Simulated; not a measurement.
The numbers below are computed, except where a source is named.
Dispersion coefficients C6 (hartree bohr^6) between ground-configuration atoms and ions, from the Casimir-Polder integral (3/pi) of alpha_A(iw) alpha_B(iw). Code: a radial shooting solver on a logarithmic mesh with Libxc functionals. Model: scalar-relativistic Kohn-Sham, LDA (Slater exchange, VWN5 correlation), spin-polarised, spherical densities, finite nucleus; open shells are filled with parallel spins first (spin-orbit coupling, left out, can overturn this in heavy ions); Fermi nuclear charge, rms radius of each element as measured or else 0.836 A^(1/3) + 0.57 fm. Response by self-consistent Sternheimer equations with the Hartree and adiabatic LDA kernel, the relativistic mass of each level held fixed and spin-orbit coupling left out. For heavy and open-shell atoms this level of theory can miss by tens of per cent.

| C6 | Br | Rn | Si |
|---|---|---|---|
| Br | 179.6 |  |  |
| Rn | 281.0 | 440.1 |  |
| Si | 237.7 | 373.3 | 342.8 |

Static polarisabilities (bohr^3): Br ([Ar] 3d10 4s2 4p5) 22.22, Rn ([Rn]) 35.61, Si ([Ne] 3s2 3p2) 41.88. The combination rule 2 Ca Cb / ((alpha_b/alpha_a) Ca + (alpha_a/alpha_b) Cb) gives 236.6 for Br-Si, against 237.7 from the integral.

Run times: 3 timed runs behind this took 0.88 to 7 s of wall time each, on one thread (processor not recorded).
